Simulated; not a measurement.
Results of a calculation; reference values are marked as such.
Question: Valence configurations of At I. Level of theory: Dirac Kohn-Sham, PBEsol, spin-unpolarised, spherical densities, finite nucleus; open shells fill j = l - 1/2 first; Fermi nuclear charge, rms radius 5.5391 fm (a radial shooting solver on a logarithmic mesh with Libxc functionals). Order these by energy: [Xe] 4f14 5d9.5 6s2 6p5.5; [Xe] 4f14 5d10 6s1.5 6p5.5; [Xe] 4f14 5d10 6s1 6p6; [Xe] 4f13 5d10 6s2 6p6; [Hg] 6p5; [Xe] 4f13.5 5d10 6s2 6p5.5.

Answer: From the lowest, in eV above it: [Hg] 6p5 0.000; [Xe] 4f14 5d10 6s1.5 6p5.5 6.702; [Xe] 4f14 5d10 6s1 6p6 13.508; [Xe] 4f14 5d9.5 6s2 6p5.5 16.324; [Xe] 4f13.5 5d10 6s2 6p5.5 94.899; [Xe] 4f13 5d10 6s2 6p6 194.93. NIST lists [Hg] 6p5 as the ground configuration; this level of theory agrees among the configurations tried. The energies are those of spherical spin-averaged densities, not of single terms.

Timing: 6 timed runs behind this took 0.18 to 0.19 s of wall time each (median 0.18 s), on one thread (processor not recorded).
